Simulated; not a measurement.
Gas-phase electronic energies from the program, PBE0-D4/def2-TZVP geometries. CBS: MP2 limit from def2 TZ/QZ plus the TZ coupled-cluster correction, frozen cores. Elements past krypton have def2 core potentials. For Sb outer-core shells are correlated without core-valence functions, which leaves a few kJ/mol of doubt a bond. Each species was taken in one conformer, which may not be the lowest.

`[OH][Sb]([OH])[SiH2]S` + `OCS` → `OCS[SiH2]S` + `[OH][SbH][OH]`  (cleavage of the Si–Sb bond)

| species | CCSD(T)/CBS(def2) energy (Eh) |
| --- | --- |
| `[OH][Sb]([OH])[SiH2]S` | -1080.29298 |
| `OCS` | -513.38917 |
| `OCS[SiH2]S` | -1201.50944 |
| `[OH][SbH][OH]` | -392.18842 |

Question: Work out ΔE.

Answer: ΔE = (-1201.50944) + (-392.18842) − (-1080.29298) − (-513.38917) = -0.01571 Eh = -0.43 eV.

Largest T1 diagnostic among the species: 0.015.

Wall-clock times of runs on species here: PBE0-D4/def2-TZVP vibrational analysis (3 runs), 35 s to 3.5 min each. They ran on 2 to 4 threads of Arm Neoverse V2 or Intel Xeon Platinum 8488C (where recorded). Some shared hosts; development build.
